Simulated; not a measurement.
A set of 12 reactions (ligand exchange), with CCSD(T)/CBS values in kJ/mol:

```json
{"reaction": "`FC[SiH2][NH][AlH2]` + HI → `FC[SiH2]I` + `[NH2][AlH2]`", "ΔE": "-5.7"}
{"reaction": "`[BH2][AlH][BH]O` + `C[SiH2]O` → `[BH2][AlH][O][SiH2]C` + `BO`", "ΔE": "-202.6"}
{"reaction": "`OB1CN1` + HBr → `BrB1CN1` + H₂O", "ΔE": "24.8"}
{"reaction": "`O=CO[SiH2][SiH3]` + `[OH][Sc]([OH])[OH]` → `[OH][Sc]([OH])[O][SiH3]` + `O=CO[SiH3]`", "ΔE": "-116.8"}
{"reaction": "`NB(O)[SiH2]F` + `O=CO` → `O=CO[SiH2]F` + `NBO`", "ΔE": "-120.4"}
{"reaction": "`F[SiH2]C=S` + `F[SiH](F)S` → `F[SiH2]S[SiH](F)F` + `C=S`", "ΔE": "-66.5"}
{"reaction": "`N=C(N)O[SiH3]` + `OC(O)(O)O` → `OC(O)(O)O[SiH3]` + `N=C(N)O`", "ΔE": "0.1"}
{"reaction": "`F[SiH]([AlH2])[AlH][Cl]` + `N=C(N)O` → `N=C(O)[NH][AlH2]` + `F[SiH2][AlH][Cl]`", "ΔE": "-89.0"}
{"reaction": "`[F][GeH2][O][GeH3]` + HCl → `[F][GeH2][Cl]` + `[OH][GeH3]`", "ΔE": "-18.4"}
{"reaction": "`OB[SiH3]` + `CC#CS` → `CC#CS[SiH3]` + `BO`", "ΔE": "-83.4"}
{"reaction": "`OB(F)F` + `CNC` → `CN(C)B(O)F` + H–F", "ΔE": "33.4"}
{"reaction": "`[NH2][GeH2][O]BF` + `N[SiH](O)F` → `[NH2][GeH2][O][SiH](N)F` + `OBF`", "ΔE": "-14.8"}
```

Program: an electronic-structure code. Geometries: PBE0-D4/def2-TZVP. ΔE: electronic, gas phase. CBS: MP2 limit from def2 TZ/QZ plus the TZ coupled-cluster correction, frozen cores. This one scheme is used for every species. Functionals use def2-TZVPP. B3LYP here is the variant with VWN-RPA as its local correlation; programs differ in this. Elements past krypton have def2 core potentials. For Br, Ge, I, Sc outer-core shells are correlated without core-valence functions, which leaves a few kJ/mol of doubt a bond. Scalar relativity is left out up to krypton. One conformer a species, not always the lowest. Close contacts that the SMILES don't draw, and that count in the energies: Al···F 2.01 Å in `FC[SiH2][NH][AlH2]`; Cl···Al 2.51 Å in `F[SiH]([AlH2])[AlH][Cl]`.

(1) Give the mean, mean absolute and largest difference (level minus CCSD(T)/CBS, kJ/mol) for: PBE0-D4, ωB97X-V, B2PLYP, PBE, r2SCAN, PBE0, B3LYP, HF/def2-TZVPP, SCS-MP2/def2-TZVPP, CCSD/def2-TZVPP, CCSD(T)/def2-TZVPP, MP2/def2-QZVPP, HF/CBS(def2), MP2/CBS(def2). (Best estimate.)

The largest T1 diagnostic in the set is 0.016, for `C=S` (customary mark 0.02).

CCSD(T)/CBS is a level of theory with its own doubt, and the functionals carry their triple-zeta basis error, so these figures describe this set and don't rank the functionals.

Results:

(1) The calculation gave: 
```
             level  mean  mean absolute  largest
           PBE0-D4   5.9            9.7     23.6
           ωB97X-V   2.9            4.1     10.2
            B2PLYP   0.3            4.5     11.4
               PBE   9.7           15.0     29.0
            r2SCAN   4.1            5.9     11.9
              PBE0   6.5           10.8     21.1
             B3LYP   2.8            6.7     16.2
     HF/def2-TZVPP  -5.2           14.3    -33.8
SCS-MP2/def2-TZVPP  -3.3            6.0    -14.3
   CCSD/def2-TZVPP   1.0            4.0      7.7
CCSD(T)/def2-TZVPP   1.7            2.4      7.2
    MP2/def2-QZVPP  -4.9            5.0    -11.8
      HF/CBS(def2)  -5.7           15.1    -35.5
     MP2/CBS(def2)  -5.5            5.6    -12.9
```

Wall-clock times of runs on species here (2 to 13 atoms): PBE0-D4/def2-TZVPP single point (46 runs), 0.15 to 15 s each on 2 to 4 threads, plus one NVIDIA H100 GPU for 2 of the runs; wB97X-V/def2-TZVPP single point (46 runs), 0.4 to 15 s each on 2 to 4 threads, plus one NVIDIA H100 GPU for 2 of the runs; CCSD(T)/def2-QZVPP single point (15 runs), 0.75 s to 8 min each on 2 to 4 threads, plus one NVIDIA H100 GPU for 3 of the runs; PBE0-D4/def2-TZVP relaxation (46 runs), 0.65 to 81 s each on 2 to 4 threads, plus one NVIDIA H100 GPU for 2 of the runs; CCSD(T)/def2-TZVPP single point (46 runs), 0.25 s to 5.5 min each on 2 to 4 threads, plus one NVIDIA H100 GPU for 3 of the runs; PBE0-D4/def2-TZVP vibrational analysis (37 runs), 0.8 s to 2.7 min each on 2 to 4 threads, plus one NVIDIA H100 GPU for one of the runs. They ran on various AMD EPYC, Arm Neoverse and Intel Xeon processors (where recorded). Some hosts and some GPUs were shared, and the program was a development build.
